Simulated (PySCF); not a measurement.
A mixed set of molecules. Method: TDDFT B3LYP/def2-SVPD, vertical, gas phase, core orbitals frozen in the response in PySCF. Geometries: GFN2-xTB; one conformer of each isolated species. Triplets are in the Tamm–Dancoff approximation.

Question: Rank by computed HOMO energy, lowest first.
A. `C[P@](CC)(=C)P`
B. `C(#C)[SiH](C)C`
C. `CC(C)P(P)C`
D. `O=C(O)C1C=COC=C1`
E. `NC[SiH]1C[SiH2]C1`
F. `N[SiH2][SiH2]O[SiH3]`

Answer: B (-7.76 eV), F (-7.11 eV), E (-6.66 eV), D (-6.38 eV), C (-6.06 eV), A (-5.00 eV).

| SMILES | HOMO (eV) | S1 (eV) | α (au) | T1 (eV) | gap (eV) | S1 mainly |
| --- | --- | --- | --- | --- | --- | --- |
| C#C[SiH](C)C | -7.76 | 6.18 | 73.9 | 5.12 | 7.73 | H→L (50%) |
| N[SiH2][SiH2]O[SiH3] | -7.11 | 5.13 | 92.7 | 4.86 | 6.14 | H→L (98%) |
| NC[SiH]1C[SiH2]C1 | -6.66 | 5.74 | 96.5 | 5.53 | 6.58 | H→L (71%) |
| O=C(O)C1C=COC=C1 | -6.38 | 4.67 | 76.9 | 3.79 | 5.63 | H→L (97%) |
| CC(C)P(C)P | -6.06 | 5.31 | 104.7 | 4.36 | 6.03 | H→L (95%) |
| C=[P@@](C)(P)CC | -5.00 | 4.24 | 112.6 | 3.04 | 4.67 | H→L+1 (57%) |

H and L stand for HOMO and LUMO.

Cost: 6 timed runs behind this (TDDFT B3LYP/def2-SVPD; inputs of 13 to 18 atoms) took 22 to 86 s of wall time each (median 39 s), on one thread of various AMD EPYC, Arm Neoverse and Intel Xeon processors (where recorded). Some hosts were shared with other jobs.
